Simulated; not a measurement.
The mean radii <r> (bohr) of the occupied orbitals of an atom or ion are listed with their occupations. All-electron calculation, scalar-relativistic Kohn-Sham, PBE, spin-polarised, spherical densities, point nucleus. Program: a radial shooting solver on a logarithmic mesh with Libxc functionals.

orbital  occ.      <r>
1s up       1  0.01479
1s down     1  0.01479
2s up       1  0.06218
2s down     1  0.06218
2p up       3  0.05719
2p down     3  0.05719
3s up       1   0.1604
3s down     1   0.1604
3p up       3   0.1635
3p down     3   0.1635
3d up       5   0.1484
3d down     5   0.1484
4s up       1   0.3501
4s down     1   0.3500
4p up       3   0.3751
4p down     3   0.3751
4d up       5   0.3913
4d down     5   0.3913
4f up       7   0.3971
4f down     7   0.3970
5s up       1   0.7492
5s down     1   0.7492
5p up       3   0.8468
5p down     3   0.8459
5d up       5    1.029
5d down     5    1.022
6s up       1    1.685
6s down     1    1.672
6p up       3    2.004

Name the element and its charge. Open shells, if any, are filled with parallel spins first.

Answer. Z = 87, francium, charge +4: Fr4+ in [Hg] 6p3. The 1s radius gives Z: for a bare nucleus <r> = (2 gamma + 1)/(2Z) with gamma = sqrt(1 - (Z/c)^2), 0.01463 bohr for Z = 87, and screening makes it slightly larger (0.01479 here). The occupations add up to 83, and the charge is Z minus that.

Timing: the calculation behind this took 0.28 s on one thread (processor not recorded).
